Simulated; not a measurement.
Results of a calculation; reference values are marked as such.
Ac I, 89 electrons, occupied as [Rn] 6d3 (not the ground configuration). Code: a radial shooting solver on a logarithmic mesh with Libxc functionals. Model: scalar-relativistic Kohn-Sham, r2SCAN, spin-unpolarised, spherical densities, finite nucleus; meta-GGA in the generalised Kohn-Sham scheme; Fermi nuclear charge, rms radius 5.6697 fm.

Radial electron density D(r) = 4 pi r^2 rho(r):

r (bohr)   D(r) (e/bohr)
0.000662           10.50
0.0009117          16.38
0.001266           25.36
0.001743           37.88
0.0024             54.74
0.003305           75.60
0.004552           98.21
0.006319           118.0
0.008702           127.1
0.01198            122.8
0.0165             113.1
0.02291            118.9
0.03155            149.6
0.04345            173.1
0.05983            154.2
0.0824             137.1
0.1144             163.2
0.1575             140.8
0.2169             98.28
0.2987             116.7
0.4147             82.71
0.5711             40.73
0.7865             32.05
1.083              17.01
1.492              8.883
2.07               5.429
2.851              2.207
3.927             0.7815
5.407             0.3207
7.507            0.09722
10.34            0.01624
14.24           0.001169

D(r) has 4 maxima, at r = 0.00913, 0.0445, 0.124, 0.308 bohr, and minima at 0.0182, 0.0785, 0.220 bohr, inside which lie 1.85, 10.89, 30.13 electrons.

Run time: the calculation behind this took 0.19 s of wall time on one thread (processor not recorded).
